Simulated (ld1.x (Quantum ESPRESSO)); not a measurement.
# Building the TM potential for antimony (PBEsol, scalar-relativistic).

| Property | Result |
| --- | --- |
| Element | Sb (Z = 51) |
| Generator | ld1.x (Quantum ESPRESSO) 7.5 |
| Type | norm-conserving Troullier–Martins (Kleinman–Bylander form) |
| Functional | PBEsol |
| Relativity | scalar-relativistic |
| Frozen core | [Kr] |
| Valence charge | 15 |
| Reference configuration | 4d10 5s2 5p1 (charge +2) |
| Partial waves | 5s (bound): rc 0.90 bohr; 5p (bound): rc 2.15 bohr; 4f channel at 0.15 Ry: rc 2.00 bohr; 4d (bound): rc 0.90 bohr |
| Local potential | the d channel |
| Core correction | Bessel-smoothed model core inside 0.60 bohr |

(1) Does this generation succeed?

## Answers

(1) No. ld1.x (Quantum ESPRESSO) 7.5 stopped with "run_pseudo: Errors in PS-KS equation": the pseudo-atom solver did not find the valence states with the expected number of nodes, which is the usual sign of a ghost state. The 5s radius of 0.90 bohr lies inside the outermost node of the all-electron wave at 0.95 bohr. Before that it printed "Warning: n=1, l=0 expected 0 nodes, found 3".

The calculation behind this lasted 1.1 s of wall time on one thread (processor not recorded).
